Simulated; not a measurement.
The same ligand exchange along the group O, S, Se.

Computed with an electronic-structure code on PBE0-D4/def2-TZVP structures; ΔE is electronic, products minus reactants. CBS: MP2 limit from def2 TZ/QZ plus the TZ coupled-cluster correction, frozen cores. This one scheme is used for every species. Functionals use def2-TZVPP. B3LYP here is the variant with VWN-RPA as its local correlation; programs differ in this. For Ge, Se outer-core shells are correlated without core-valence functions, which leaves a few kJ/mol of doubt a bond. Scalar relativity is left out up to krypton. One conformer a species, not always the lowest.

```csv
reaction,B3LYP-D4 (eV),CCSD(T)/CBS(def2) (eV)
`[CH3][GeH]([OH])[Cl]` + HCl → `[OH][GeH]([Cl])[Cl]` + CH₄,-0.92,-0.82
`[CH3][GeH]([SH])[Cl]` + HCl → `[SH][GeH]([Cl])[Cl]` + CH₄,-0.84,-0.75
`[CH3][GeH]([Cl])[SeH]` + HCl → `[Cl][GeH]([Cl])[SeH]` + CH₄,-0.86,-0.76
```

Largest T1 diagnostic: 0.010, for `[OH][GeH]([Cl])[Cl]`.

Wall times of runs on species here: PBE0-D4/def2-TZVP vibrational analysis (8 runs), 1.5 s to 2.9 min each. They ran on 2 to 4 threads of various AMD EPYC and Arm Neoverse processors (where recorded), plus one NVIDIA H100 GPU for 2 of the runs. Some shared hosts and GPUs; development build.
